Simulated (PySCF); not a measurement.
Start geometry of `[CH3][GeH2][C]#N` from a GFN2-xTB structure with every atom displaced at random (by about 0.01 Å) (Å):
```
atom  x, y, z in Å
C1    -1.252   -0.422    0.003
Ge2    0.355    0.675   -0.154
C3     1.862   -0.412    0.251
N4     2.822   -1.064    0.498
H5    -1.381   -0.797    0.997
H6    -1.246   -1.231   -0.695
H7    -2.139    0.203   -0.229
H8     0.428    1.828    0.813
H9     0.608    1.203   -1.519
```

What comes out of this run: PBE0-D3(BJ)/def2-SVP geometry optimisation, gas phase in PySCF?

```
atom  x, y, z in Å
C1    -1.2498   -0.3847   -0.0025
Ge2    0.3602    0.6890   -0.1577
C3     1.8691   -0.4450    0.2572
N4     2.7589   -1.1426    0.5147
H5    -1.3418   -0.7811    1.0180
H6    -1.2110   -1.2267   -0.7074
H7    -2.1323    0.2305   -0.2285
H8     0.4066    1.8399    0.8559
H9     0.5980    1.2036   -1.5834
```

The energy falls by 12.8 kJ/mol over 7 energy and gradient evaluations, the largest force component goes from 0.0591 to 3.5e-04 Eh/bohr, and the atoms move by 0.048 Å rms after alignment. The bond that changes most is Ge2–H9 (ends: germanium bonded to 2 C and 2 H; Ge–H hydrogen), which lengthens by 0.049 Å. Bonds longer at the end by more than 0.005 Å: 5 of 8; shorter: 3. Among the angles that change most is H8–Ge2–H9, from 108.0° to 111.0°. Rotational constants go from 10765, 2944, 2411 to 10519, 2952, 2411 MHz. The orientation of the end geometry is arbitrary; only internal coordinates are fixed.

The run used 99 basis functions and 49 SCF cycles in all.

Not checked by PBE0-D3(BJ)/def2-SVP frequencies.

Timing: the PBE0-D3(BJ)/def2-SVP geometry optimisation behind this (9 atoms in its input) took 26 s on one thread of Arm Neoverse V1, with a peak memory of 0.41 GiB. The host was shared with other jobs, which can slow a run.
